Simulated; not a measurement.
Reactions of `CO[SiH](F)OC`.

Gas-phase electronic energies from the program, PBE0-D4/def2-TZVP geometries. CBS: MP2 limit from def2 TZ/QZ plus the TZ coupled-cluster correction, frozen cores. This one scheme is used for every species, atoms too. Functionals use def2-TZVPP. No spin–orbit coupling; open shells (•) take unrestricted orbitals. Spin–orbit coupling would lower the free atoms: a little for C, F, O, Si. def2 core potentials past Kr. For As, Br, W outer-core shells are correlated without core-valence functions, so the limit isn't a true one: a few kJ/mol of doubt a bond, and 10 to 20 or more in all where bonds break to atoms. Scalar relativity is left out up to krypton. Each species was taken in one conformer, which may not be the lowest.

```tsv
reaction	ωB97M-V (kcal/mol)	MP2/CBS(def2) (kcal/mol)
`CO[SiH](F)OC` + `CO[SiH2]S[SiH2]F` → `CO[SiH](F)S[SiH2]F` + `CO[SiH2]OC`	2.1	1.9
`CO[SiH](F)OC` + `N=C=O` → `CO[SiH](F)N=C=O` + CH₃OH	2.8	1.8
`CO[SiH](F)OC` → `CO[Si](C)(O)F`	-26.5	-27.8
`CO[SiH](F)OC` → 2 C• + F• + 7 H• + 2 O• + Si•	1237.5	1264.1
`CO[SiH](F)OC` + `C#N` → `CO[SiH](C#N)OC` + H–F	29.5	27.7
`CO[SiH](F)OC` + `[NH2][W](=[O])([F])=[S]` → `CO[SiH](N)F` + `C[O][W](=[O])([F])=[S]`	3.5	3.2
`CO[SiH](F)OC` + `N1[SiH2][AsH]1` → `C[As]1N[SiH2]1` + `CO[SiH](O)F`	-16.9	-19.7
`CO[SiH](F)OC` + HBr → `CO[SiH](Br)OC` + H–F	14.1	10.7
`CO[SiH](F)OC` + `O[SiH3]` → `CO[SiH](F)O[SiH3]` + CH₃OH	-4.0	-4.3
`CO[SiH](F)OC` + H₂S → `CO[SiH](F)S` + CH₃OH	14.3	13.6
```

Task: Give the CCSD(T)/CBS values in the same order. (Estimate.)

Result: Computed: 2.1, 2.4, -26.5, 1238.5, 28.5, 3.8, -17.5, 12.7, -4.6, 14.2 kcal/mol.

Largest T1 diagnostic: 0.022, for `[NH2][W](=[O])([F])=[S]`.

Wall-clock times of runs on species here (2 to 14 atoms): PBE0-D4/def2-TZVPP single point (23 runs), 0.15 to 27 s each on 2 to 4 threads, plus one NVIDIA H100 GPU for 8 of the runs; PBE0-D4/def2-TZVP vibrational analysis (16 runs), 1.2 s to 3.5 min each on 2 to 4 threads, plus one NVIDIA H100 GPU for one of the runs. They ran on various AMD EPYC, Arm Neoverse and Intel Xeon processors (where recorded). Some hosts and some GPUs were shared, so the times are rough. The program was a development build.
